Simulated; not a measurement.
The numbers below are computed, except where a source is named.
Pa4+, configuration [Rn] 5f1 (the NIST ground configuration). Code: a radial shooting solver on a logarithmic mesh with Libxc functionals. Model: scalar-relativistic Kohn-Sham, AM05, spin-polarised, spherical densities, finite nucleus; open shells are filled with parallel spins first (spin-orbit coupling, left out, can overturn this in heavy ions); Fermi nuclear charge, rms radius 5.6995 fm.

Normalised radial functions P(r) = r R(r), r in bohr:

```
   r/bohr * 6s up, o 6p up, + 5f down (the largest magnitude, 0.989, reaches the edge; | marks zero, & curves that meet)
0.0007431                             &*
0.0008582                             & *
0.0009912                             & *
 0.001145                             & *
 0.001333                             & *
 0.001539                             & *
 0.001777                             &  *
 0.002069                             &  *
  0.00239                             &  *
  0.00276                             &  *
 0.003187                             &  *
  0.00371                             &  *
 0.004285                             +o  *
 0.004949                             +o  *
 0.005761                             +o  *
 0.006653                             +o *
 0.007684                             +o *
 0.008874                             + o*
  0.01033                             + &
  0.01193                             + &
  0.01378                             +* o
  0.01604                             &  o
  0.01853                            *+   o
  0.02139                           * +   o
  0.02471                         *   +   o
  0.02876                        *    +    o
  0.03322                        *    +    o
  0.03836                        *    +   o
  0.04466                        *    +  o
  0.05158                          *  |+o
  0.05957                            *o+
  0.06879                           o |*+
  0.08009                         o   | + *
  0.09249                       o     |  +  *
   0.1068                       o     |    +  *
   0.1244                       o     |     +*
   0.1436                         o   |   *   +
   0.1659                            o*         +
   0.1915                        *    |  o       +
    0.223                    *        |      o    +
   0.2575                  *          |        o  +
   0.2974                     *       |       o  +
   0.3462                          *  |    o  +
   0.3999                             o   +*
   0.4618                      o     +|           *
   0.5333                 o    +      |              *
   0.6209                &            |             *
    0.717           +      o          |      *
   0.8281       +                o *  |
    0.964     +         *             |   o
    1.113    + *                      |            o
    1.286  *  +                       |                   o
    1.485  *     +                    |                       o
    1.729      *    +                 |                       o
    1.996            * +              |                    o
    2.306                  &          |                o
    2.684                      +*     |          o
      3.1                        + *  |      o
     3.58                          + *|  o
    4.135                            +*o
    4.813                            +&
    5.559                             &
```

6s up: eigenvalue -81.718 eV, 5 radial nodes at r = 0.0157, 0.0644, 0.166, 0.365, 0.796 bohr, <r> = 1.48 bohr, 90 % of the charge inside 2.08 bohr. 6p up: eigenvalue -56.954 eV, 4 radial nodes at r = 0.0604, 0.172, 0.397, 0.902 bohr, <r> = 1.76 bohr, 90 % of the charge inside 2.50 bohr. 5f down (empty): eigenvalue -37.743 eV, 1 radial node at r = 0.448 bohr, <r> = 1.39 bohr, 90 % of the charge inside 2.17 bohr.

Run time: the calculation behind this took 0.31 s on one thread (processor not recorded).
